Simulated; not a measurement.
Input:

Input:
```yaml
crystal:
  periodic: [false, false, false]
  atoms:
    - {symbol: Si, position_ang: [-0.38742441, 0.20061231, 0.00812814]}
    - {symbol: O, position_ang: [0.99128185, -0.38096740, -0.33785044]}
    - {symbol: F, position_ang: [-1.18538413, 0.01736320, 1.31636127]}
    - {symbol: F, position_ang: [-1.12694020, 1.08006895, -1.01492743]}
    - {symbol: H, position_ang: [1.72498986, -0.92993443, -0.01413993]}
basis:
  gaussian:
    orbitals: def2-TZVP
hamiltonian:
  xc: b3lyp
  dispersion: d3bj
total_charge: 1
relax: {f_tol: 0.002, max_steps: 150}
```

### Question
What final total energy does it print?

### Answer
-564.99133 Eh (B3LYP-D3(BJ)/def2-TZVP). The basis has 136 functions.
